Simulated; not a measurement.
`C[CH2][In]([NH2])[NH2]` + `CCC` → `C[CH2][In]([NH2])[CH](C)C` + NH₃  (formal exchange of groups at the In–N bond)

Computed with an electronic-structure code on PBE0-D4/def2-TZVP structures; ΔE is electronic, products minus reactants. CCSD(T)/CBS adds triple-zeta CCSD(T) − MP2 to the extrapolated MP2 energy (def2 sets, frozen cores). This one scheme is used for every species. Elements past krypton have def2 core potentials. For In outer-core shells are correlated without core-valence functions, which leaves a few kJ/mol of doubt a bond. One conformer a species, not always the lowest.

`C[CH2][In]([NH2])[NH2]`:

Z-matrix (Å, degrees):
```
C
C 1 1.523
H 1 1.093 2 111.9
H 1 1.093 2 111.9 3 -120.1
H 1 1.095 2 111.5 3 119.9
In 2 2.153 1 113.9 3 60.6
H 2 1.093 1 110.9 3 -178.4
H 2 1.093 1 111.1 3 -60.7
N 6 2.029 2 121.5 1 8.5
N 6 2.027 2 126.3 1 -171.0
H 9 1.009 6 119.4 2 -160.9
H 9 1.008 6 119.5 2 -21.9
H 10 1.009 6 118.2 2 -160.1
H 10 1.009 6 119.1 2 -23.9
```

`CCC`:

Z-matrix (Å, degrees):
```
C
C 1 1.519
H 1 1.094 2 111.1
H 1 1.094 2 111.1 3 119.5
H 1 1.093 2 111.7 3 -120.3
C 2 1.519 1 112.7 3 -59.7
H 2 1.095 1 109.5 3 178.2
H 2 1.095 1 109.5 3 62.4
H 6 1.094 2 111.0 1 59.7
H 6 1.093 2 111.7 1 -180.0
H 6 1.094 2 111.1 1 -59.7
```

`C[CH2][In]([NH2])[CH](C)C`:

```xyz
21

C    -1.152    0.669   -2.753
C    -0.618   -0.698   -2.344
In    0.233   -0.804   -0.357
N     0.686   -2.673    0.275
C     0.679    0.730    1.125
C     1.212    0.116    2.411
C    -0.526    1.626    1.389
H    -1.956    1.007   -2.093
H    -0.373    1.436   -2.723
H    -1.555    0.661   -3.771
H     0.160   -1.033   -3.036
H    -1.407   -1.455   -2.391
H     1.087   -2.887    1.174
H     0.539   -3.514   -0.258
H     1.469    1.343    0.676
H     0.472   -0.538    2.883
H     1.464    0.894    3.144
H     2.113   -0.479    2.243
H    -0.884    2.121    0.482
H    -0.278    2.412    2.115
H    -1.366    1.065    1.810
```

NH₃:

```xyz
4

N    -0.278    0.012   -0.045
H     0.128    0.935    0.054
H    -0.056   -0.502    0.799
H     0.206   -0.445   -0.808
```

| level | ΔE (kJ/mol) |
| --- | --- |
| CCSD/def2-SVP | 47.0 |
| SCS-MP2/def2-TZVPP | 45.5 |

**Question.** What does CCSD(T)/CBS give? (An estimate is asked.)

**Answer.** Computed: +43.0 kJ/mol. The listed levels differ from it by 4.0, 2.5 kJ/mol.

Largest T1 diagnostic among the species: 0.013.

In def2-TZVPP, CCSD(T) changes the Hartree–Fock value by −25.5 kJ/mol (the triples alone add −3.4 kJ/mol) and MP2 changes it by −27.9 kJ/mol. The D4 term adds −10.0 kJ/mol with B3LYP and −6.0 kJ/mol with PBE0; it sums over pairs of atoms, weighted by their polarisabilities, and B3LYP, whose exchange is more repulsive, gets the larger term. From BLYP to BHLYP (50 % exact exchange), in def2-TZVPP and without D4, ΔE moves by +4.1 kJ/mol.

CCSD(T)/CBS has its own doubt, a few kJ/mol and more with outer-core shells, so smaller differences from it don't rank the levels.

B3LYP here is the variant with VWN-RPA as its local correlation; programs differ in this.

Wall times of runs on species here (4 to 21 atoms): PBE0-D4/def2-TZVPP single point (4 runs), 0.46 to 4.4 s each on 2 to 4 threads, plus one NVIDIA H100 GPU for one of the runs; CCSD(T)/def2-SVP single point (4 runs), 0.51 to 19 s each on 2 to 4 threads, plus one NVIDIA H100 GPU for one of the runs; CCSD(T)/def2-TZVPP single point (4 runs), 1.6 s to 22 min each on 2 to 4 threads, plus one NVIDIA H100 GPU for one of the runs; PBE0-D4/def2-TZVP relaxation (4 runs), 2.4 s to 1.9 min each on 2 to 4 threads, plus one NVIDIA H100 GPU for one of the runs; PBE0-D4/def2-TZVP vibrational analysis (3 runs), 7.5 s to 5 min each on 2 to 4 threads. They ran on AMD EPYC 7R13 or Arm Neoverse V1 (where recorded). Some hosts and some GPUs were shared, so the times are rough. The program was a development build.
